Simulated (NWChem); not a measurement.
```tsv
	SMILES	formula	geometry optimised at
A	C#CB(C)O	C3H5BO	PBE0/def2-SVP
B	c1csc(F)c1O	C4H3FOS	PBE0/def2-SVP
C	CB(O)OC#N	C2H4BNO2	PBE0/def2-SVP
D	O=C=NBOC	C2H4BNO2	PBE0/def2-SVP
```

Q: Rank by dipole moment, lowest first, as NWChem gives it at BLYP/def2-SVP. Flexible species stand in one conformer each, which need not be the lowest.

A: B (0.05 D), A (1.38 D), C (2.68 D), D (3.00 D)
